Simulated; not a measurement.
Two structures of CH6F2Si2, closed shell, reached by relaxing down either side of one saddle point (PBE0-D4/def2-TZVP). Energies are electronic, without zero-point energy. Computed with an electronic-structure code (basis: def2-TZVPP and def2-QZVPP); correlated methods freeze the cores. Extrapolation: Hartree–Fock as exp(−7.88 √X), correlation as X^−2.97. First:

```xyz
11
angstrom
Si -0.5740 -0.6185 -0.2644
Si 1.1845 0.6206 -1.1947
H 2.5378 0.3509 -0.6473
F 0.9055 2.1779 -0.9766
F 1.2643 0.3813 -2.7693
H -0.2545 -2.0623 -0.4444
H -1.8137 -0.3149 -1.0303
C -0.7795 -0.1985 1.5509
H -0.9987 0.8636 1.6777
H 0.1290 -0.4286 2.1117
H -1.6006 -0.7717 1.9867
```

Second:

Si1  (-0.579, -0.880, -0.254)
Si2  (1.242, 1.685, -1.820)
H3  (-0.393, 0.201, -1.294)
F4  (1.541, 1.851, -0.243)
F5  (2.235, 0.467, -2.161)
H6  (0.581, -1.796, -0.385)
H7  (-1.827, -1.596, -0.626)
C8  (-0.684, -0.103, 1.435)
H9  (-1.546, 0.565, 1.503)
H10  (0.218, 0.477, 1.640)
H11  (-0.786, -0.871, 2.204)
(Å)

Problem. Which bonds change from the first to the second?

Solution. CH₆F₂Si₂ ([CH3][SiH2][SiH]([F])[F]) → CH₆Si ([CH3][SiH3]) + SiF₂; bonds formed: Si1–H3; bonds broken: Si1–Si2, Si2–H3.

Problem. Give the saddle point's structure and its height above each. (To be estimated.)

Solution. By the calculation: 236.3 kJ/mol above the first and 113.7 kJ/mol above the second (CCSD(T) at an estimated basis limit (MP2 extrapolated from triple and quadruple zeta, plus CCSD(T) − MP2 in triple zeta)).
```csv
atom,x (Å),y (Å),z (Å)
Si1,-0.4672,-0.7428,-0.3086
Si2,0.6544,1.0417,-1.3767
H3,1.2267,-0.3692,-0.5763
F4,1.4917,2.0521,-0.4570
F5,1.5538,0.8425,-2.6854
H6,0.0240,-2.1519,-0.3228
H7,-1.7850,-0.8148,-1.0079
C8,-0.6395,-0.0563,1.4166
H9,-1.1446,0.9096,1.4170
H10,0.3294,0.0490,1.9054
H11,-1.2437,-0.7601,1.9957
```

T1 diagnostic: at most 0.014. The restricted Hartree–Fock reference is unstable towards an unrestricted one at one or more of these structures.

Losses and insertions of silylenes and their heavier kin drive the gas-phase chemistry of silicon and germanium vapour deposition.

Labels in which every atom is bracketed show which atoms are joined, not bond orders.

For scale, one of the runs: CCSD(T)/def2-TZVPP, 261 basis functions, launched by `dft run in.yaml --threads 8 --pin off --events-out ev --progress --plain --max-ram 19148MiB`. Time: 84 s of wall clock on 8 CPU threads of an Intel Xeon Platinum 8488C; the host was shared. Peak host memory: 6.2 GiB.
